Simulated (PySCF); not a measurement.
C4H16Al2N2, neutral, multiplicity 1. Atoms are numbered in the order given.

```xyz
24

Al     0.0000     0.0000     1.4148
Al     0.0000     0.0000    -1.4148
N     -1.3733     0.0000     0.0000
H     -1.9833    -0.8186     0.0000
H     -1.9833     0.8186     0.0000
C      0.0000     1.7413     2.3311
H      0.8849     1.8705     2.9794
H      0.0000     2.5855     1.6176
H     -0.8849     1.8705     2.9794
C      0.0000    -1.7413     2.3311
H      0.8849    -1.8705     2.9794
H     -0.8849    -1.8705     2.9794
H      0.0000    -2.5855     1.6176
N      1.3733     0.0000     0.0000
H      1.9833    -0.8186     0.0000
H      1.9833     0.8186     0.0000
C      0.0000     1.7413    -2.3311
H      0.8849     1.8705    -2.9794
H     -0.8849     1.8705    -2.9794
H      0.0000     2.5855    -1.6176
C      0.0000    -1.7413    -2.3311
H      0.8849    -1.8705    -2.9794
H      0.0000    -2.5855    -1.6176
H     -0.8849    -1.8705    -2.9794
```

Geometry optimised at ωB97X-D3(BJ)/def2-SVP. The isomer is the one that the SMILES or the coordinates give; other isomers of the formula were not compared. The values are those of a single conformer.

Calculation: PySCF with HF/def2-SVP.

The molecule is in vacuum.

Computed frontier levels, gap, dipole moment and polarisability:
The highest occupied level comes out as -10.41 eV, the lowest empty level is 3.50 eV and the orbital gap is 13.91 eV. The dipole moment comes out as 0.00 D, the quadrupole, principal values (traceless, Buckingham form, about the centre of nuclear charge) is -12.37, -7.23, 19.60 D·Å and the mean static polarisability is 91.7 bohr³ (13.59 Å³). The polarisability, principal values is 81.5, 95.3, 98.4 bohr³.
